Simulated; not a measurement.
Dispersion coefficients C6 (hartree bohr^6) between ground-configuration atoms and ions, from the Casimir-Polder integral (3/pi) of alpha_A(iw) alpha_B(iw). Method: non-relativistic Kohn-Sham, LDA (Slater exchange, Perdew-Wang correlation), spin-polarised, spherical densities, point nucleus; open shells are filled with parallel spins first (spin-orbit coupling, left out, can overturn this in heavy ions); computed with a radial shooting solver on a logarithmic mesh with Libxc functionals. Response by self-consistent Sternheimer equations with the Hartree and adiabatic LDA kernel. For heavy and open-shell atoms this level of theory can miss by tens of per cent.

\begin{tabular}{lrrrrrrr}
C6 & I2+ & Ru & Sb+ & Si3+ & S & He & Xe3+ \\ \hline
I2+ & 100.1 &  &  &  &  &  &  \\
Ru & 219.4 & 588.8 &  &  &  &  &  \\
Sb+ & 144.1 & 340.7 & 214.2 &  &  &  &  \\
Si3+ & 33.49 & 82.16 & 50.62 & 12.07 &  &  &  \\
S & 118.6 & 280.9 & 176.7 & 41.80 & 146.4 &  &  \\
He & 13.53 & 28.16 & 19.02 & 4.360 & 15.63 & 1.866 &  \\
Xe3+ & 76.62 & 162.3 & 108.6 & 25.03 & 89.09 & 10.47 & 59.11 \\
\end{tabular}

Static polarisabilities (bohr^3): I2+ ([Kr] 4d10 5s2 5p3) 14.31, Ru ([Kr] 4d7 5s1) 63.45, Sb+ ([Kr] 4d10 5s2 5p2) 25.86, Si3+ ([Ne] 3s1) 6.635, S ([Ne] 3s2 3p4) 21.22, He ([He]) 1.659, Xe3+ ([Kr] 4d10 5s2 5p3) 9.951. The combination rule 2 Ca Cb / ((alpha_b/alpha_a) Ca + (alpha_a/alpha_b) Cb) gives 13.49 for I2+-He, against 13.53 from the integral.

Run times: 7 timed runs behind this needed 0.19 to 1.9 s of wall time each (median 1.8 s), on one thread (processor not recorded).
